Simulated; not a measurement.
Mo(CtBu)(OH)3 (C5H12MoO3). The state is a triplet with charge 0. Geometry PBE-D4/def2-SVP, that of the neutral singlet; atoms count from 1.

```xyz
21

Mo    0.876   -0.429   -2.007
C     0.186   -0.090   -0.454
C    -0.368    0.180    0.904
C    -1.898   -0.036    0.879
C     0.289   -0.799    1.904
C    -0.044    1.639    1.296
H    -2.387    0.656    0.164
H    -2.329    0.149    1.886
H    -2.145   -1.074    0.580
H    -0.105   -0.623    2.927
H     1.389   -0.661    1.924
H     0.081   -1.850    1.623
H    -0.505    2.355    0.585
H     1.050    1.814    1.295
H    -0.434    1.860    2.313
O     1.005   -2.345   -1.944
H     1.321   -2.713   -2.797
O     2.520    0.563   -1.904
H     3.009    0.536   -2.754
O    -0.334    0.217   -3.325
H    -1.177    0.651   -3.097
```

In the def2 sets Mo takes a core potential; there is no spin–orbit coupling. At PBE0-D4/def2-TZVP a singlet of charge 0 lies 2.97 eV below the triplet at the same geometry.

**Question.** Estimate the Mulliken populations from the PBE0/def2-TZVP orbitals of the program.

**Answer.** 
| atom | charge (e) | spin (α − β) | d electrons |
| --- | --- | --- | --- |
| Mo1 | 1.10 | 0.98 | 3.97 |
| C2 | -0.05 | 0.81 | – |
| C3 | 0.11 | -0.04 | – |
| C4 | -0.39 | 0.01 | – |
| C5 | -0.39 | 0.00 | – |
| C6 | -0.38 | 0.03 | – |
| H7 | 0.12 | 0.00 | – |
| H8 | 0.13 | 0.00 | – |
| H9 | 0.14 | 0.00 | – |
| H10 | 0.12 | 0.00 | – |
| H11 | 0.14 | 0.00 | – |
| H12 | 0.14 | 0.00 | – |
| H13 | 0.13 | 0.00 | – |
| H14 | 0.14 | 0.00 | – |
| H15 | 0.13 | 0.01 | – |
| O16 | -0.71 | 0.05 | – |
| H17 | 0.32 | 0.01 | – |
| O18 | -0.72 | 0.05 | – |
| H19 | 0.32 | 0.01 | – |
| O20 | -0.73 | 0.06 | – |
| H21 | 0.34 | 0.00 | – |
Mulliken values and Mayer orders depend strongly on the basis.

**Question.** Where does the spin sit?

**Answer.** Summed by element: Mo 0.98, C 0.82, H 0.05, O 0.16, of 2 unpaired in all. Largest on single atoms: Mo1 0.98, C2 0.81, O20 0.06.

**Question.** And the Mayer bond orders between bonded heavy atoms (over 0.3)?

**Answer.** Mo1–C2 1.81 (1.73 Å); Mo1–O16 1.13 (1.92 Å); Mo1–O18 1.13 (1.92 Å); Mo1–O20 0.97 (1.90 Å); C2–C3 0.97 (1.49 Å); C3–C4 0.94 (1.55 Å); C3–C5 0.96 (1.55 Å); C3–C6 0.95 (1.55 Å).
